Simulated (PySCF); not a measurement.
A side-by-side comparison of computed properties.

First species: C₇H₁₁NOSi.
Geometry (GFN2-xTB, Å), atoms numbered from 1 in this order:
```
atom  x, y, z in Å
C1     2.3661    2.0678   -0.2741
C2     2.6913    0.7790   -0.2575
C3     1.7631   -0.2811    0.0316
C4     1.9063   -1.6436    0.0631
N5     0.7100   -2.2112    0.3844
C6    -0.1082   -1.2170    0.5402
C7    -1.5508   -1.2746    0.8686
C8    -2.3885   -0.6512   -0.2516
Si9   -1.9372    1.1616   -0.6424
O10    0.4634   -0.0181    0.3453
H11    3.0929    2.8289   -0.4962
H12    1.3610    2.3955   -0.0674
H13    3.6977    0.4468   -0.4701
H14    2.7740   -2.2415   -0.1231
H15   -1.7232   -0.7235    1.7972
H16   -1.8176   -2.3208    1.0278
H17   -3.4385   -0.7128    0.0381
H18   -2.2796   -1.2596   -1.1509
H19   -1.6046    1.8697    0.5934
H20   -0.8537    1.2512   -1.6197
H21   -3.1328    1.7713   -1.2336
```

Second species: C8H11NSi.
SMILES with atom numbers: `[CH2:1]=[C:2]1[CH2:3][C@:4]([C:5]#[N:6])([C:7](=[CH2:8])[CH3:9])[SiH2:10]1` (hydrogens: H11, H12 on C1; H13, H14 on C3; H15, H16 on C8; H17, H18, H19 on C9; H20, H21 on Si10)

Levels: PBE0/pcSseg-1 for dipole moment, HOMO energy, LUMO energy and HOMO–LUMO gap; GFN2-xTB for rotational constant A and rotational constant C. Geometries: GFN2-xTB. Each species is one conformer at its optimised geometry, gas phase, non-relativistic unless stated. Electronic properties by PySCF.

Dipoles, sizes and rotational constants follow the conformer. The torsions of the flexible species, by atom-mapped SMILES:
- `[CH2:1]=[CH:2][c:3]1[cH:4][n:5][c:6]([CH2:7][CH2:8][SiH3:9])[o:10]1`: C1–C2–C3–C4 178°, N5–C6–C7–C8 -118°, C6–C7–C8–Si9 -58°
- `[CH2:1]=[C:2]1[CH2:3][C@:4]([C:5]#[N:6])([C:7](=[CH2:8])[CH3:9])[SiH2:10]1`: C3–C4–C7–C8 13°

**Question.** Which has the higher rotational constant A?

**Answer.** The second: 1.659 GHz against 1.613 GHz, a difference of 0.046 GHz.

**Question.** Which of the two has the higher HOMO–LUMO gap, and by how much?

**Answer.** The second: 6.54 eV against 5.33 eV, a difference of 1.21 eV.

**Question.** Which has the higher rotational constant C?

**Answer.** The second: 0.825 GHz against 0.625 GHz, a difference of 0.200 GHz.

**Question.** Which has the higher LUMO energy?

**Answer.** The second: -0.91 eV against -1.13 eV, a difference of 0.22 eV.

**Question.** Which has the higher HOMO energy?

**Answer.** The first: -6.46 eV against -7.45 eV, a difference of 0.99 eV.

**Question.** Which of the two has the higher dipole moment, and by how much?

**Answer.** The second: 4.07 D against 0.75 D, a difference of 3.32 D.

On the first: The dipole equals about 2.5 × 10⁻³⁰ C·m (1 D = 3.33564 × 10⁻³⁰ C·m).

On the second: A dipole of 4.07 D is allowed in C1, and pure rotational transitions are dipole-allowed. In atomic units the dipole is 1.60 e·bohr (1 au = 2.5417 D).

Time and hardware: of two timed runs behind this (PBE0/pcSseg-1 NMR shielding; inputs of 21 atoms), the shorter needed 40 s of wall time and the longer 1.9 min, on one thread of Arm Neoverse N1 or Arm Neoverse V2. The hosts were shared, so the times are rough.
